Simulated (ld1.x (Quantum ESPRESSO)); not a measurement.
**protactinium: RRKJ pseudisation with LDA (PZ), fully relativistic reference atom.**

ld1.x (Quantum ESPRESSO) 7.5 was run on this input:

```
&input
   title='Pa', zed=91., rel=2, dft='PZ', iswitch=3,
   config='[Rn] 5f2 6d1 7s0 7p0', rel_dist='average',
   nld=7, rlderiv=3.75, eminld=-3.0, emaxld=5.0, deld=0.02
 /
 &inputp
   pseudotype=2, tm=.false., lloc=0,
   nlcc=.false.,
   file_pseudopw='Pa.UPF', file_wfcaegen='ae.wfc', file_wfcncgen='nc.wfc', file_beta='beta', file_chi='chi'
 /
4
7P  2  1   0.00   0.00  3.30  3.30  0.0
6D  3  2   1.00   0.00  3.45  3.45  0.0
5F  4  3   2.00   0.00  1.60  1.60  0.0
7S  1  0   0.00   0.00  3.25  3.25  0.0
 &test
   configts(1)='5f2 6d1 7s0 7p0'
 /
```

Command:

```bash
ld1.x < Pa.in > Pa.out
```

The program printed (shortened: banner, matrices, multipoles, cross overlaps and the repeated all-electron block are left out):

```
[... start of the log left out ...]
     s(7P/7P) =  1.000000  <r> =   4.6122  <r2> =   23.6818  r(max) =   4.2701

     ------------------------ End of All-electron run ------------------------

     --------------------- Generating NC pseudopotential ---------------------

      Generating local pot.: lloc=0, matching radius rcloc =   3.2500

     Fully relativistic calculation: |psi|^2

     Wfc 7P LC norm =  0.99995984 SC norm =  0.00003988 missing  0.00000028

     Wfc 7P LC norm =  0.99996584 SC norm =  0.00003101 missing  0.00000314

     Wfc 6D LC norm =  0.99991907 SC norm =  0.00008086 missing  0.00000007

     Wfc 6D LC norm =  0.99992499 SC norm =  0.00007323 missing  0.00000178

     Wfc 5F LC norm =  0.99973171 SC norm =  0.00026829 missing  0.00000000

     Wfc 5F LC norm =  0.99974452 SC norm =  0.00025524 missing  0.00000023

      Wfc   7P  rcut= 3.284  Estimated cut-off energy=       15.72 Ry
      This function has    0 nodes for 0 < r <    3.284
     Message from routine compute phi:
     negative determinant

      ld=   0.621044 f2ae  0.348763 faenor  0.148201
           1        1292        1291   100.90106612750247

 %%%%%%%%%%%%%%%%%%%%%%%%%%%%%%%%%%%%%%%%%%%%%%%%%%%%%%%%%%%%%%%%%%%%%%%%%%%%%%
     Error in routine compute_chi (1):
     n is too large
 %%%%%%%%%%%%%%%%%%%%%%%%%%%%%%%%%%%%%%%%%%%%%%%%%%%%%%%%%%%%%%%%%%%%%%%%%%%%%%

     stopping ...
```

The run stopped because the Bessel-function wave could not be built (negative determinant in compute_phi), and the routine for χ then failed on it.

The run took about 0.19 s on one core of a shared server CPU.
